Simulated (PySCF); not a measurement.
[CeN(CH3)2]− at several levels of theory

Computed with PySCF 2.14.0 (density fitting, no spin-orbit coupling) at the geometry relaxed with PBE0:

```xyz
10
[CeN(CH3)2]− (singlet)
Ce    0.2012   -0.0015   -0.5772
N     1.7367   -0.0019    0.4426
C    -1.0652    2.1098    0.0538
H    -1.8427    2.4681   -0.6537
H    -1.6034    1.8675    0.9962
H    -0.4259    2.9795    0.2992
C    -1.1093   -2.0929    0.0617
H    -0.9535   -2.9129   -0.6750
H    -0.8097   -2.5129    1.0404
H    -2.2079   -1.9364    0.1019
```

```json
{"level": "PBE0", "basis": "Ce lcecp-2-SVP with ECP46, N def2-SVP, C def2-SVP, H def2-SVP", "state": "singlet", "HOMO (eV)": "–", "gap (eV)": "–", "charge on Ce1 (e)": "0.49", "population of f-type functions on Ce1 (polarisation alone where 4f lies in the core)": "0.11", "dipole about the centre of mass (D)": "6.29", "largest force component (eV/Å)": "0.02"}
{"level": "CAM-B3LYP", "basis": "the same", "state": "singlet", "HOMO (eV)": "–", "gap (eV)": "–", "charge on Ce1 (e)": "0.47", "population of f-type functions on Ce1 (polarisation alone where 4f lies in the core)": "0.11", "dipole about the centre of mass (D)": "6.59", "largest force component (eV/Å)": "0.37"}
{"level": "r2SCAN", "basis": "the same", "state": "singlet", "HOMO (eV)": "–", "gap (eV)": "–", "charge on Ce1 (e)": "0.46", "population of f-type functions on Ce1 (polarisation alone where 4f lies in the core)": "0.10", "dipole about the centre of mass (D)": "6.05", "largest force component (eV/Å)": "0.66"}
{"level": "B3LYP", "basis": "the same", "state": "singlet", "HOMO (eV)": "–", "gap (eV)": "–", "charge on Ce1 (e)": "0.40", "population of f-type functions on Ce1 (polarisation alone where 4f lies in the core)": "0.10", "dipole about the centre of mass (D)": "6.16", "largest force component (eV/Å)": "0.54"}
{"level": "PBE0", "basis": "Ce lcecp-2-TZVP with ECP46, N def2-TZVP, C def2-TZVP, H def2-TZVP", "state": "singlet", "HOMO (eV)": "–", "gap (eV)": "–", "charge on Ce1 (e)": "1.00", "population of f-type functions on Ce1 (polarisation alone where 4f lies in the core)": "0.11", "dipole about the centre of mass (D)": "6.49", "largest force component (eV/Å)": "0.35"}
{"level": "PBE0", "basis": "Ce x2c-SVPall, N x2c-SVPall, C x2c-SVPall, H x2c-SVPall", "state": "singlet", "HOMO (eV)": "-0.56", "gap (eV)": "3.04", "charge on Ce1 (e)": "0.18", "population of f-type functions on Ce1 (polarisation alone where 4f lies in the core)": "0.97", "dipole about the centre of mass (D)": "6.48", "largest force component (eV/Å)": "3.51"}
```

In the lcecp rows the 4f levels are missing from HOMO and gap, and the state counts the valence alone.

Charges are Mulliken's, which hang on the basis. The relaxation used the grid (50, 194), these runs (75, 302) or, all-electron (x2c bases, spin-free X2C Hamiltonian), (99, 590).

(1) What does wB97X with Ce lcecp-2-SVP with ECP46, N def2-SVP, C def2-SVP, H def2-SVP give here?

A frequency check found unstable modes (1, the lowest at -44 cm⁻¹), so the relaxed geometry is probably a saddle point.

Answers

(1) state singlet, charge on Ce1 (e) 0.51, population of f-type functions on Ce1 (polarisation alone where 4f lies in the core) 0.12, dipole about the centre of mass (D) 6.74, largest force component (eV/Å) 0.90. Time: 6.3 s on 2 threads of Arm Neoverse V2, on a shared host, from an already converged density.
